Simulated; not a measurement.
Species: Ra4+. Configuration: [Hg] 6p4. Method: scalar-relativistic Kohn-Sham, exchange-only LDA, spin-polarised, spherical densities, point nucleus; open shells are filled with parallel spins first (spin-orbit coupling, left out, can overturn this in heavy ions); computed with a radial shooting solver on a logarithmic mesh with Libxc functionals.

Unscreened Slater integrals over Kohn-Sham orbitals (eV). They are taken over the spin-up orbitals.

F0(6p,6p): 12.590
F2(6p,6p): 6.9544
F0(6p,6s): 13.592
G1(6p,6s): 8.6373
F0(6p,5d): 15.221
F2(6p,5d): 5.2404
G1(6p,5d): 1.7103
G3(6p,5d): 1.5966
F0(6s,6s): 15.032
F0(6s,5d): 17.612
G2(6s,5d): 3.2980
F0(5d,5d): 24.629
F2(5d,5d): 13.042
F4(5d,5d): 8.8402

Derived for the open shells (J is the average intra-shell exchange parameter used in DFT+U). 6p: J = F2/5 = 1.391 eV.

The run behind this needed 0.57 s of wall time on one thread (processor not recorded).
